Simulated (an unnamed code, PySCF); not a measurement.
System: silicon monosulfide triplet, SiS, charge 0, multiplicity 3. SMILES: [Si]=S
Coordinates optimised at B3LYP-D3(BJ)/def2-TZVP (unnamed code):
```xyz
2

Si     0.0000     0.0000    -1.1689
S      0.0000     0.0000     1.0227
```
Charge 0, spin multiplicity 3.

Wanted: vertical ionisation energy (to the doublet state of charge +1; each state is the SCF solution reached for its spin), in eV. Frozen core in correlated methods unless marked; unrestricted references for open shells; no spin-orbit coupling. Non-relativistic. Basis-set limits of correlation are two-point, X^-3; Hartree-Fock from the larger set.

| level | program | vertical ionisation energy (eV) |
|---|---|---|
| SVWN5/def2-TZVPD | unnamed code | 7.38 |
| B3LYP/def2-TZVPD | unnamed code | 7.42 |
| BHLYP/def2-TZVPD | unnamed code | 7.42 |
| wB97M-V/def2-TZVPD | unnamed code | 7.18 |
| CCSD/def2-TZVPPD | unnamed code | 7.35 |
| CCSD/aug-cc-pV(Q+d)Z | unnamed code | 7.40 |
| CCSD/def2-QZVPPD | unnamed code | 7.39 |
| CCSD/CBS(aug-cc-pV(T+d)Z,aug-cc-pV(Q+d)Z) | unnamed code | 7.42 |
| CCSD(T)/aug-cc-pV(D+d)Z | unnamed code | 7.22 |
| CCSD(T)/def2-SVPD | unnamed code | 7.23 |
| CCSD(T)/aug-cc-pV(T+d)Z | unnamed code | 7.36 |
| CCSD(T)/def2-TZVPPD | unnamed code | 7.34 |
| CCSD(T)/aug-cc-pV(Q+d)Z | unnamed code | 7.39 |
| CCSD(T)/CBS(def2-TZVPPD,def2-QZVPPD) | unnamed code | 7.42 |
| CCSD(T)/CBS(aug-cc-pV(T+d)Z,aug-cc-pV(Q+d)Z) | unnamed code | 7.42 |

For comparison, minus the highest occupied orbital energy (PySCF): 4.37 eV at TPSS/def2-TZVPD, 4.78 eV at TPSSh/def2-TZVPD, 6.19 eV at M06-2X/def2-TZVPD.
